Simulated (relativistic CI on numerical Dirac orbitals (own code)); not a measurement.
# Sg¹⁰⁰⁺: sensitivity of the levels to the model

Base calculation: Dirac-Coulomb-Breit CI, KLI orbitals optimised for each configuration, model QED, unscaled Slater integrals.

CI space (outside the closed core 1s2): 2s²2p², 2s2p³, 2p⁴, 2s²2p3s, 2s²2p3p, 2s²2p3d, 2p³3s, 2p³3p, 2s2p²3s, 2p³3d, 2s2p²3p, 2s²2p4s, 2s2p²3d, 2s²2p4p, 2s²2p4d, 2s²2p4f. Levels of other configurations are missing.

Variants: (1) QED terms removed; (2) non-relativistic limit. Shifts of the energy above 2s²2p² ³P0, in eV, for the lowest level and the first level of each name with at least 55 % of one term (blank where a level changes its place among those of its configuration and J or its character, or is not in the variant):

| Level | Base | Δ(1) | Δ(2) |
| --- | --- | --- | --- |
| 2s²2p² ³P0 | 0.0 | 0.0 | 0.0 |
| 2s²2p² ³P1 | 8275.7 | +5.4 | -8275.7 |
| 2s²2p² ¹D2 | 8287.6 | +5.4 |  |
| 2s²2p² ³P2 | 16661.6 | +11.7 |  |
| 2s²2p² ¹S0 | 16772.1 | +11.7 | -16649.5 |
| 2s2p³ ³D°3 | 17122.2 | +70.9 | -16786.8 |
| 2s2p³ ³P°0 | 17261.8 | +71.0 | -16866.9 |
| 2s2p³ ¹D°2 | 17295.9 | +71.0 |  |
| 2s2p³ ³P°1 | 17303.7 | +71.0 |  |
| 2p⁴ ³P2 | 17882.9 | +130.4 | -17103.3 |
| 2p⁴ ¹S0 | 17995.1 | +130.4 |  |
| 2s²2p3s ³P°0 | 25931.1 | 0.0 | -6111.5 |
| 2s²2p3s ³P°1 | 25933.4 | -0.2 | -6113.8 |
| 2s²2p3p ³D1 | 26079.3 | +17.6 |  |
| 2s²2p3p ³P0 | 26187.0 | +18.0 | -6243.2 |
| 2p⁴ ³P1 | 26226.1 | +136.8 | -25446.6 |
| 2p⁴ ¹D2 | 26238.1 | +136.8 | -25399.7 |
| 2s2p²3s ³P0 | 26539.3 | +58.7 | -6479.8 |
| 2s²2p3d ³F°2 | 28667.4 | +23.3 |  |
| 2s²2p3s ³P°2 | 34355.6 | +6.8 | -14535.9 |
| 2s²2p3s ¹P°1 | 34371.6 | +6.8 | -14532.6 |
| 2s²2p4s ³P°0 | 34692.2 | +13.9 |  |

At this charge energies of transitions that change n are usually good to better than 1 %, and those within a shell (Δn = 0) to a few per cent.

Ionisation energy from the two ground configurations alone: base 44910.5 eV; QED terms removed 44935 eV. The NIST ASD value (theoretical) is 44900 eV.

LS names give the leading component of a level, which can be under half, so a name can repeat, a term be missing and a line seem to break the LS rules.

Run times: 3 timed runs behind this needed 0.35 to 1.3 s of wall time each, on one thread (processor not recorded).
